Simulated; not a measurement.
The structure below was handed to an optimiser as a first guess. Cl2H2O2Si2, drawn as O[Si@]1(Cl)O[Si@@H]1Cl.

```xyz
8

O     -0.2585     0.1373     1.1112
O      1.7822    -0.8933    -0.5143
Cl     1.4095     2.3511    -0.3184
Si    -1.4913    -0.0637    -0.0708
Si     0.6651     0.3943    -0.3180
Cl    -1.9850    -2.0912    -0.2403
H      2.3995    -0.8065     0.2551
H     -2.5216     0.9721     0.0955
```
Charge 0, spin multiplicity 1.

Q: Where does a relaxation with B3LYP (VWN5)/def2-TZVP, restricted as run take it?

A: After 20 energy evaluations the energy has fallen by 47.4 kJ/mol and the intended bonds are there. The end point (C1): minimum.

Final geometry:
```xyz
8

O     -0.3924     0.1301     1.1839
O      1.8519    -0.8205    -0.1315
Cl     1.5353     2.1598    -0.2445
Si    -1.4861    -0.1054    -0.0963
Si     0.6699     0.2958    -0.0956
Cl    -2.3290    -1.9753    -0.1699
H      2.7536    -0.5409    -0.3160
H     -2.6034     0.8566    -0.1302
```

Another start of this set ends 202.6 kJ/mol lower at this level (Cl[Si@H]1O[Si@H](Cl)O1; C2h). Bonds are judged by distance (1.2 times the sum of covalent radii, 1.32 for bridging hydrogen, 1.5 where pieces are held stiffly; atoms across a flat four-ring of two O, N, S or halogen bridges, and doubly bridged s-block atoms, are not joined).
